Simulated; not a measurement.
Geometry optimisation, UKS PBE0-D4/def2-SVP.

The input (input.yaml):

```yaml
crystal:
  periodic: [false, false, false]
  atoms:
    - { symbol: Ge, position_ang: [0.0, 0.0, 0.0] }
    - { symbol: F, position_ang: [0.0, 0.0, 1.93] }
    - { symbol: O, position_ang: [1.6691, 0.0, -0.5894] }
    - { symbol: H, position_ang: [1.9855, -0.9521, -0.7061] }
    - { symbol: F, position_ang: [-0.7913, 1.3709, -0.5594] }
    - { symbol: Cl, position_ang: [-1.0456, -1.8115, -0.7393] }
    - { symbol: H, position_ang: [0.0, 0.0, 3.15] }
magnetization:
  spin_polarized: true
  initial_magnetization: 1
basis:
  gaussian: { orbitals: def2-SVP }
hamiltonian:
  xc: pbe0
  dispersion: d4
relax:
  f_tol: 0.15
  max_steps: 25
  restrain:
    - { distance: [1, 6], at: 0.92, k: 30.0 }
    - { distance: [0, 1], at: 2.88, k: 30.0 }
```

Run as:

```bash
$ dft run input.yaml --threads 4 --pin off --max-ram 5120MiB --backend cpu --events-out ev --progress --plain --runs-dir out
```

Problem. Where does it end, and by what steps?

Solution. It did not converge within its limit. The restraints hold the end off the free minimum; the threshold counts their pulls, which the force column leaves out. Restrained pairs: F2–H7 (1.22 → 0.94 Å), Ge1–F2 (1.93 → 2.88 Å). The force dipped under the threshold on the way, but the program's further checks kept it going. After 24 steps the energy has fallen by 1.702 eV (the restraints' own energy left out); F5 moved furthest, 1.25 Å.

| step | energy less start (eV) | largest force component (eV/Å) | accepted |
| --- | --- | --- | --- |
| 0 | 0.0000 | 2.179 | yes |
| 1 | -0.6141 | 4.533 | yes |
| 2 | -0.5295 | 9.178 | yes |
| 3 | -1.0687 | 2.096 | yes |
| 4 | -1.4375 | 0.803 | yes |
| 5 | -1.4765 | 0.672 | yes |
| 6 | -1.4908 | 0.727 | yes |
| 7 | -1.5062 | 0.611 | yes |
| 8 | -1.5088 | 0.648 | yes |
| 9 | -1.4565 | 1.998 | no |
| 10 | -1.5235 | 0.416 | yes |
| 11 | -1.5383 | 0.098 | yes |
| 12 | -1.4993 | 1.848 | no |
| 13 | -1.5423 | 0.130 | yes |
| 14 | -1.5468 | 0.143 | yes |
| 15 | -1.5550 | 0.267 | yes |
| 16 | -1.5595 | 0.675 | no |
| 17 | -1.5628 | 0.206 | yes |
| 18 | -1.5730 | 0.198 | yes |
| 19 | -1.5887 | 0.265 | yes |
| 20 | -1.6048 | 0.573 | yes |
| 21 | -1.6338 | 0.540 | yes |
| 22 | -1.6607 | 1.057 | yes |
| 23 | -1.6476 | 1.780 | no |
| 24 | -1.7016 | 0.532 | yes |

```xyz
7
Properties=species:S:1:pos:R:3
Ge -0.240 0.374 -0.296
F 0.772 -0.364 2.294
O 1.473 0.031 -0.537
H 1.840 -0.449 0.221
F -0.692 1.158 -1.788
Cl -1.357 -1.504 -0.189
H 0.021 -0.639 2.781
```

Time of the run: 59 s on 4 threads of AMD EPYC 7B13 (Zen 3), with other jobs on the host, peak memory 0.38 GiB.
